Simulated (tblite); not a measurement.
Compound: C₅H₁₃ClOSi₂.
Bonds: C1–C2 (double), C2–Cl3, C2–Si4, Si4–O5, O5–C6, C6–Si7, Si7–C8, Si7–C9. Hydrogens: H10, H11 on C1; H12, H13 on Si4; H14, H15 on C6; H16 on Si7; H17, H18, H19 on C8; H20, H21, H22 on C9.

A start from a force field or distance geometry was refined with GFN2-xTB geometry optimisation, gas phase in tblite 0.8.0. Values at the start:

```csv
coordinate,start
C1=C2,1.340 Å
C1–H10,1.073 Å
C1–H11,1.096 Å
C2–Cl3,1.764 Å
C2–Si4,1.869 Å
Si4–O5,1.673 Å
Si4–H12,1.495 Å
O5–C6,1.428 Å
C6–Si7,1.895 Å
C6–H14,1.100 Å
Si7–C8,1.861 Å
Si7–H16,1.500 Å
C8–H17,1.091 Å
C1–C2–Cl3,117.0°
C1–C2–Si4,123.6°
C2–Si4–O5,112.6°
Cl3–C2–Si4,119.4°
Si4–O5–C6,119.2°
O5–C6–Si7,114.8°
C6–Si7–C8,109.9°
C8–Si7–C9,111.1°
O5–C6–Si7–C8,61°
```

Task: How do these coordinates change at the GFN2-xTB level?

Result: 
```json
{"coordinate": "Si4–O5", "GFN2-xTB (Å or °)": "1.611", "change": "-0.062"}
{"coordinate": "Si7–C8", "GFN2-xTB (Å or °)": "1.901", "change": "+0.040"}
{"coordinate": "C2–Cl3", "GFN2-xTB (Å or °)": "1.734", "change": "-0.030"}
{"coordinate": "Si4–H12", "GFN2-xTB (Å or °)": "1.466", "change": "-0.029"}
{"coordinate": "Si7–H16", "GFN2-xTB (Å or °)": "1.474", "change": "-0.026"}
{"coordinate": "C6–Si7", "GFN2-xTB (Å or °)": "1.918", "change": "+0.023"}
{"coordinate": "C1–H11", "GFN2-xTB (Å or °)": "1.076", "change": "-0.020"}
{"coordinate": "C1=C2", "GFN2-xTB (Å or °)": "1.321", "change": "-0.019"}
{"coordinate": "C2–Si4", "GFN2-xTB (Å or °)": "1.887", "change": "+0.018"}
{"coordinate": "O5–C6", "GFN2-xTB (Å or °)": "1.416", "change": "-0.012"}
{"coordinate": "C6–H14", "GFN2-xTB (Å or °)": "1.093", "change": "-0.007"}
{"coordinate": "C1–H10", "GFN2-xTB (Å or °)": "1.078", "change": "+0.005"}
{"coordinate": "C8–H17", "GFN2-xTB (Å or °)": "1.087", "change": "-0.004"}
{"coordinate": "C2–Si4–O5", "GFN2-xTB (Å or °)": "101.2", "change": "-11.4"}
{"coordinate": "Si4–O5–C6", "GFN2-xTB (Å or °)": "129.4", "change": "+10.2"}
{"coordinate": "O5–C6–Si7", "GFN2-xTB (Å or °)": "105.9", "change": "-8.9"}
{"coordinate": "Cl3–C2–Si4", "GFN2-xTB (Å or °)": "112.5", "change": "-6.9"}
{"coordinate": "C1–C2–Si4", "GFN2-xTB (Å or °)": "128.1", "change": "+4.5"}
{"coordinate": "C1–C2–Cl3", "GFN2-xTB (Å or °)": "119.4", "change": "+2.4"}
{"coordinate": "C6–Si7–C8", "GFN2-xTB (Å or °)": "107.9", "change": "-2.0"}
{"coordinate": "C8–Si7–C9", "GFN2-xTB (Å or °)": "110.6", "change": "-0.5"}
{"coordinate": "O5–C6–Si7–C8", "GFN2-xTB (Å or °)": "60", "change": "-1"}
```

The energy falls by 8.2 kcal/mol over 101 L-BFGS steps, the largest force on an atom goes from 1.47 to 0.008 eV/Å, and the atoms move by 0.554 Å rms after alignment. The bond that changes most is Si4–O5 (oxygen-bound silicon to silyl ether oxygen), which shortens by 0.062 Å. Bonds longer at the end by more than 0.005 Å: 5 of 21; shorter: 14. Rotational constants go from 2422, 323.1, 314.4 to 2000, 398.1, 374.1 MHz.

Hardware: an Intel Xeon at 2.70 GHz with one thread, shared host. Cost: 2.3 s wall.

Its GFN2-xTB frequencies are all real (lowest 16 cm⁻¹). The numbers are those of one conformer.

The values belong to the conformer `[CH2:1]=[C:2]([Cl:3])[SiH2:4][O:5][CH2:6][SiH:7]([CH3:8])[CH3:9]`: C1–C2–Si4–O5 0°, C2–Si4–O5–C6 180°, Si4–O5–C6–Si7 180°, O5–C6–Si7–C8 60°.

All values are computed, not measured.
